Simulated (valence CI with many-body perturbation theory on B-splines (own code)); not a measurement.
# Missing levels of Rf72+

Method: configuration interaction combined with many-body perturbation theory (CI+MBPT): four valence electrons over a frozen Dirac-Fock core [Ar] 3d10, a basis of 11 s, 11 p, 9 d, 7 f, 5 g, 2 h, 1 i functions for each j, with the one-electron correlation potential Σ1 (screened to all orders), the two-electron term Σ2, the three-electron term Σ3, Breit, model QED; selected single and double excitations, second order for the rest (own B-spline code, finite nucleus).

No measured spectrum was set against this ion. As an estimate, large intervals hold to a few tenths of a per cent, small ones and those within an open d or f shell to about a per cent.

| Level | E (× 10³ cm⁻¹) |
| --- | --- |
| (4s^2 4p1/2^2) J=0 | 0.00 |
| (4s^2 4p1/2 4p3/2) J=1 | 4929.0 |
| (4s^2 4p1/2 4p3/2) J=2 | 4981.5 |
| (4s 4p1/2^2 4p3/2) J=2 | 6426.6 |
| (4s 4p1/2^2 4p3/2) J=1 | ? |
| (4s^2 4p1/2 4d3/2) J=2 | ? |
| (4s^2 4p1/2 4d3/2) J=1 | 7310.2 |
| (4s^2 4p1/2 4d5/2) J=2 | ? |
| (4s^2 4p1/2 4d5/2) J=3 | ? |
| (4s 4p1/2^2 4d3/2) J=1 | ? |
| (4s 4p1/2^2 4d3/2) J=2 | ? |
| (4s 4p1/2^2 4d5/2) J=3 | 9616.8 |
| (4s 4p1/2^2 4d5/2) J=2 | 9722.6 |
| (4s^2 4p3/2^2) J=2 | 9952.7 |
| (4s^2 4p3/2^2) J=0 | 10074 |
| (4s^2 4p1/2 4f5/2) J=3 | 10388 |
| (4s^2 4p1/2 4f5/2) J=2 | 10478 |
| (4s^2 4p1/2 4f7/2) J=3 | 10743 |
| (4s^2 4p1/2 4f7/2) J=4 | 10748 |
| (4s 4p1/2 4p3/2^2) J=2 [a] | 11285 |

Levels are named by their leading jj configuration (3d3/2^4 stands for four electrons in 3d with j = 3/2), which in mixed levels can hold well under half, so a name can repeat and another be missing. Letters in brackets count levels of one name in rising energy.

(1) The levels stand in rising order. What does the calculation give for the missing energies?

Answers

(1) (4s 4p1/2^2 4p3/2) J=1 6608.6; (4s^2 4p1/2 4d3/2) J=2 7052.9; (4s^2 4p1/2 4d5/2) J=2 8137.1; (4s^2 4p1/2 4d5/2) J=3 8154.0; (4s 4p1/2^2 4d3/2) J=1 8567.2; (4s 4p1/2^2 4d3/2) J=2 8622.0.

The run behind this took 3.1 min of wall time on one thread of Arm Neoverse V2. The host was shared with other jobs.
